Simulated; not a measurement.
Gas-phase electronic energies from the program, PBE0-D4/def2-TZVP geometries. CCSD(T)/CBS adds triple-zeta CCSD(T) − MP2 to the extrapolated MP2 energy (def2 sets, frozen cores). DFT in def2-TZVPP. def2 core potentials past Kr. For Sn outer-core shells are correlated without core-valence functions, which leaves a few kJ/mol of doubt a bond. Scalar relativity is left out up to krypton. One conformer a species, not always the lowest.

Reaction (redistribution): `C=[N][SnH2][CH3]` + `C[O][Zn][OH]` → `C=[N][SnH]([CH3])[OH]` + `C[O][ZnH]`

```tsv
level	ΔE (eV)
ωB97X-V	-0.08
CCSD/def2-TZVPP	-0.02
```

**Question.** What does CCSD(T)/CBS give? (An estimate is asked.)

**Answer.** The calculation gave: -0.04 eV. The listed levels differ from it by -0.04, 0.02 eV.

Largest T1 diagnostic among the species: 0.017.

The D4 term adds −0.04 eV with B3LYP and −0.02 eV with PBE0; it sums over pairs of atoms, weighted by their polarisabilities, and B3LYP, whose exchange is more repulsive, gets the larger term.

B3LYP here is the variant with VWN-RPA as its local correlation; programs differ in this.

CCSD(T)/CBS has its own doubt, a few kJ/mol and more with outer-core shells, so smaller differences from it don't rank the levels.

Wall-clock times of runs on species here (7 to 12 atoms): PBE0-D4/def2-TZVPP single point (4 runs), 2 to 6 s each on 2 to 4 threads; CCSD(T)/def2-TZVPP single point (2 runs), 2.7 to 10 min each on 4 threads. They ran on various AMD EPYC and Arm Neoverse processors. The hosts were shared, so the times are rough. The program was a development build.
